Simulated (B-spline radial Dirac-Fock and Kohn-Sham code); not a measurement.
**Fr¹⁸⁺: eigenvalues, ΔSCF and the reference**

System: Fr¹⁸⁺, [Xe] 4f14 5d1.

The density-functional columns are spherical, spin-unpolarised Dirac-Kohn-Sham results without Breit or QED terms: −ε is minus the orbital energy of the initial state and ΔSCF the difference of two total energies. The reference in the last column comes from Dirac-Fock energy differences between relaxed states, corrected for Breit and QED terms. All numbers are from a radial B-spline solver, in eV; a selection of levels is shown. The Kohn-Sham columns are given as differences from the reference. For the 1s level of heavy atoms much of the gap between ΔSCF and the reference is the Breit and QED part, -605.8 eV here; for other levels the error of the functional can be larger.

| level | LDA −ε − DF | LDA ΔSCF − DF | Dirac-Fock |
| --- | --- | --- | --- |
| K (1s) | -116.1 | +597.9 | 101528.6 |
| L1 (2s) | -189.7 | -46.0 | 19042.9 |
| L2 (2p1/2) | -125.3 | +59.1 | 18303.9 |
| L3 (2p3/2) | -155.7 | -5.9 | 15428.0 |
| M1 (3s) | -115.8 | -66.1 | 5049.4 |
| M2 (3p1/2) | -93.5 | -40.4 | 4717.7 |
| M3 (3p3/2) | -94.0 | -46.6 | 4058.0 |
| M4 (3d3/2) | -69.7 | -14.2 | 3527.5 |
| M5 (3d5/2) | -72.1 | -18.5 | 3392.1 |
| N1 (4s) | -69.3 | -42.8 | 1542.0 |
| N2 (4p1/2) | -59.4 | -32.8 | 1394.5 |
| N3 (4p3/2) | -58.6 | -33.6 | 1225.2 |
| N4 (4d3/2) | -43.6 | -18.6 | 986.2 |
| N5 (4d5/2) | -43.5 | -19.0 | 954.6 |
| N6 (4f5/2) | -24.4 | +0.5 | 641.9 |
| N7 (4f7/2) | -24.7 | 0.0 | 634.4 |
| O1 (5s) | -21.2 | -5.7 | 590.7 |
| O2 (5p1/2) | -12.7 | +2.4 | 528.4 |
| O3 (5p3/2) | -13.0 | +1.1 | 485.7 |
| O4,5 (5d) | -11.2 | +1.7 | 395.9 |

Values without a named source are computed, but for edge energies of neutral atoms, which are taken from tables.
